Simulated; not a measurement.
Species: Am. Configuration: [Rn] 5f5.5 6d1.5 7s2 (fractional occupations, a model configuration).

Method: Dirac Kohn-Sham, LDA (Slater exchange, Perdew-Wang correlation), spin-unpolarised, spherical densities, finite nucleus; open shells are shared between the two j in proportion to 2j + 1; Fermi nuclear charge, rms radius 5.9048 fm; computed with a radial shooting solver on a logarithmic mesh with Libxc functionals.

Energy parts (eV):
| part | energy |
|---|---|
| total | -829426.47 |
| kinetic | 1032065.75 |
| electron-nucleus | -2155729.83 |
| Hartree | 307642.72 |
| exchange-correlation | -13405.11 |

Orbitals (lengths in bohr, moments of r in powers of bohr; r(max) is where P^2 peaks):
| orbital | occ. | eigenvalue (eV) | r(max) | <r^2> | <1/r> |
|---|---|---|---|---|---|
| 1s1/2 | 2 | -124993.2 | 0.007671 | 0.0002394 | 129.7 |
| 2s1/2 | 2 | -23640.23 | 0.04625 | 0.003506 | 33.04 |
| 2p1/2 | 2 | -22856.89 | 0.03266 | 0.002393 | 33.06 |
| 2p3/2 | 4 | -18367.54 | 0.04200 | 0.003554 | 23.65 |
| 3s1/2 | 2 | -6033.570 | 0.1308 | 0.02270 | 11.98 |
| 3p1/2 | 2 | -5668.965 | 0.1207 | 0.02029 | 11.91 |
| 3p3/2 | 4 | -4626.033 | 0.1392 | 0.02637 | 9.412 |
| 3d3/2 | 4 | -4041.467 | 0.1067 | 0.01970 | 9.319 |
| 3d5/2 | 6 | -3833.520 | 0.1115 | 0.02131 | 8.833 |
| 4s1/2 | 2 | -1569.329 | 0.2904 | 0.1046 | 5.145 |
| 4p1/2 | 2 | -1402.055 | 0.2858 | 0.1037 | 5.041 |
| 4p3/2 | 4 | -1125.454 | 0.3214 | 0.1306 | 4.180 |
| 4d3/2 | 4 | -857.3652 | 0.3085 | 0.1288 | 4.006 |
| 4d5/2 | 6 | -807.0076 | 0.3186 | 0.1372 | 3.834 |
| 4f5/2 | 6 | -453.8007 | 0.2685 | 0.1282 | 3.581 |
| 4f7/2 | 8 | -440.3100 | 0.2729 | 0.1322 | 3.517 |
| 5s1/2 | 2 | -358.0167 | 0.5976 | 0.4389 | 2.312 |
| 5p1/2 | 2 | -291.0147 | 0.6123 | 0.4723 | 2.203 |
| 5p3/2 | 4 | -222.4026 | 0.6850 | 0.5951 | 1.879 |
| 5d3/2 | 4 | -123.5748 | 0.7336 | 0.7379 | 1.660 |
| 5d5/2 | 6 | -113.3075 | 0.7571 | 0.7895 | 1.594 |
| 5f5/2 | 2.35714 | -8.4917 | 0.9362 | 1.875 | 1.081 |
| 5f7/2 | 3.14286 | -7.1967 | 0.9545 | 2.004 | 1.051 |
| 6s1/2 | 2 | -55.3643 | 1.257 | 2.095 | 0.9800 |
| 6p1/2 | 2 | -35.3706 | 1.363 | 2.607 | 0.8717 |
| 6p3/2 | 4 | -23.9312 | 1.562 | 3.535 | 0.7315 |
| 6d3/2 | 0.6 | -3.1078 | 2.159 | 10.07 | 0.4504 |
| 6d5/2 | 0.9 | -2.4734 | 2.289 | 11.78 | 0.4178 |
| 7s1/2 | 2 | -4.8346 | 3.225 | 16.19 | 0.3326 |

The highest occupied level is 6d5/2 at -2.473 eV. Summed over all electrons, <r^2> = 99.70 bohr^2, which gives a Langevin (diamagnetic) susceptibility term of -79 x 10^-6 cm^3/mol.

The calculation behind this took 0.23 s (wall time) on one thread (processor not recorded).
